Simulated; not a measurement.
Results of a calculation; reference values are marked as such.
Zr, configuration [Kr] 4d2 5p2 (not the ground configuration).

Code: a radial shooting solver on a logarithmic mesh with Libxc functionals. Model: Dirac Kohn-Sham, BLYP, spin-unpolarised, spherical densities, point nucleus; open shells fill j = l - 1/2 first.

Energy parts (hartree):
part                       energy
total                 -3599.24825
kinetic                3719.77656
electron-nucleus      -8682.70235
Hartree                1478.20214
exchange-correlation   -114.52460

Orbitals (lengths in bohr, moments of r in powers of bohr; <r^-3> diverges for s and p1/2; r(max) is where P^2 peaks):
orbital  occ.  eigenvalue (hartree)   <1/r>  <r^-3>   r(max)
1s1/2       2             -654.9798   41.26       -  0.02414
2s1/2       2             -90.79959   9.341       -   0.1371
2p1/2       2             -83.13491   9.316       -   0.1069
2p3/2       4             -79.97764   8.913    2036   0.1106
3s1/2       2             -14.93179   3.160       -   0.4083
3p1/2       2             -12.07947   3.055       -   0.3962
3p3/2       4             -11.57679   2.958   328.0   0.4053
3d3/2       4              -6.54500   2.755   46.47   0.3456
3d5/2       6              -6.45318   2.730   44.50   0.3483
4s1/2       2              -2.07498   1.122       -    1.077
4p1/2       2              -1.30909  0.9985       -    1.161
4p3/2       4              -1.24329  0.9716   43.01    1.187
4d3/2       2              -0.19868  0.6223   2.669    1.582
4d5/2       0              -0.19360  0.6157   2.533    1.596
5s1/2       0              -0.20598  0.3606       -    3.037
5p1/2       2              -0.08737  0.2706       -    3.882
5p3/2       0              -0.08285  0.2635   2.953    3.980

The highest occupied level is 5p1/2 at -2.378 eV. The configuration is held as typed, so some empty levels lie below it. Summed over all electrons, <r^2> = 83.92 bohr^2, which gives a Langevin (diamagnetic) susceptibility term of -66.5 x 10^-6 cm^3/mol. The density falls to 0.001 e/bohr^3 at r = 5.43 bohr.

The run behind this took 0.15 s on one thread (processor not recorded).
